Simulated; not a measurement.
The numbers below are computed, except where a source is named.
At+, configuration [Hg] 6p3.5 7p0.5 (fractional occupations, a model configuration).

Code: a radial shooting solver on a logarithmic mesh with Libxc functionals. Model: scalar-relativistic Kohn-Sham, PBE, spin-unpolarised, spherical densities, point nucleus.

Energy parts (Ry):
total: -45734.6541
kinetic: 52287.3593
electron-nucleus: -114565.4864
Hartree: 17364.9455
exchange-correlation: -821.4725

Orbitals (lengths in bohr, moments of r in powers of bohr; r(max) is where P^2 peaks; r(90%) holds 90 % of the orbital's charge):
[
 {"orbital": "1s", "occ.": "2", "eigenvalue (Ry)": "-7052.683", "<1/r>": "107.4", "r(90%)": "0.0281", "r(max)": "0.009291"},
 {"orbital": "2s", "occ.": "2", "eigenvalue (Ry)": "-1279.263", "<1/r>": "25.25", "r(90%)": "0.100", "r(max)": "0.05429"},
 {"orbital": "2p", "occ.": "6", "eigenvalue (Ry)": "-1087.722", "<1/r>": "21.86", "r(90%)": "0.0961", "r(max)": "0.04556"},
 {"orbital": "3s", "occ.": "2", "eigenvalue (Ry)": "-312.7755", "<1/r>": "9.346", "r(90%)": "0.243", "r(max)": "0.1532"},
 {"orbital": "3p", "occ.": "6", "eigenvalue (Ry)": "-258.4557", "<1/r>": "8.373", "r(90%)": "0.252", "r(max)": "0.1542"},
 {"orbital": "3d", "occ.": "10", "eigenvalue (Ry)": "-205.7000", "<1/r>": "7.833", "r(90%)": "0.237", "r(max)": "0.1257"},
 {"orbital": "4s", "occ.": "2", "eigenvalue (Ry)": "-74.32657", "<1/r>": "4.043", "r(90%)": "0.520", "r(max)": "0.3433"},
 {"orbital": "4p", "occ.": "6", "eigenvalue (Ry)": "-56.54420", "<1/r>": "3.612", "r(90%)": "0.562", "r(max)": "0.3636"},
 {"orbital": "4d", "occ.": "10", "eigenvalue (Ry)": "-36.77808", "<1/r>": "3.255", "r(90%)": "0.603", "r(max)": "0.3684"},
 {"orbital": "4f", "occ.": "14", "eigenvalue (Ry)": "-15.15485", "<1/r>": "2.883", "r(90%)": "0.657", "r(max)": "0.3275"},
 {"orbital": "5s", "occ.": "2", "eigenvalue (Ry)": "-14.56601", "<1/r>": "1.742", "r(90%)": "1.12", "r(max)": "0.7359"},
 {"orbital": "5p", "occ.": "6", "eigenvalue (Ry)": "-9.44254", "<1/r>": "1.499", "r(90%)": "1.28", "r(max)": "0.8197"},
 {"orbital": "5d", "occ.": "10", "eigenvalue (Ry)": "-3.76338", "<1/r>": "1.172", "r(90%)": "1.66", "r(max)": "0.9645"},
 {"orbital": "6s", "occ.": "2", "eigenvalue (Ry)": "-2.21929", "<1/r>": "0.6776", "r(90%)": "2.74", "r(max)": "1.698"},
 {"orbital": "6p", "occ.": "3.5", "eigenvalue (Ry)": "-1.20978", "<1/r>": "0.5234", "r(90%)": "3.54", "r(max)": "2.099"},
 {"orbital": "7p", "occ.": "0.5", "eigenvalue (Ry)": "-0.31357", "<1/r>": "0.1889", "r(90%)": "9.36", "r(max)": "6.039"}
]

The highest occupied level is 7p at -4.266 eV. The density falls to 0.001 e/bohr^3 at r = 4.32 bohr.

Run time: the run behind this needed 0.24 s of wall time on one thread (processor not recorded).
